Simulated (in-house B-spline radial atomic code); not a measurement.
The outermost shell (largest non-relativistic mean radius) with and without relativity; Dirac values are averaged over j. Computed with a B-spline radial code for spherical atoms: non-relativistic Hartree-Fock and Dirac-Hartree-Fock, averages of the configuration (point nuclei without relativity, finite nuclei with it).

```
 ion           configuration  outermost shell  radius non-relativistic (bohr)  radius Dirac (bohr)  radius change (%)  level non-relativistic (eV)  level Dirac (eV)  spin-orbit splitting (eV)
Li2+                     1s1               1s                             0.5              0.49992          -0.015975                     -122.451           -122.47                          -
 K2+            [Ne] 3s2 3p5               3p                          1.3611               1.3598          -0.094788                      -46.567           -46.567                    0.31553
Rb2+       [Ar] 3d10 4s2 4p5               4p                          1.6532               1.6448           -0.50595                      -39.749           -39.836                     1.0361
Cs2+       [Kr] 4d10 5s2 5p5               5p                           2.021               1.9971            -1.1785                      -33.530           -33.753                     1.9342
Fr2+  [Xe] 4f14 5d10 6s2 6p5               6p                          2.2234               2.1466            -3.4554                      -30.891           -31.722                     5.5314
```

Timing: 10 timed runs behind this needed 0.01 to 1.6 s of wall time each (median 0.14 s), on one thread (processor not recorded).
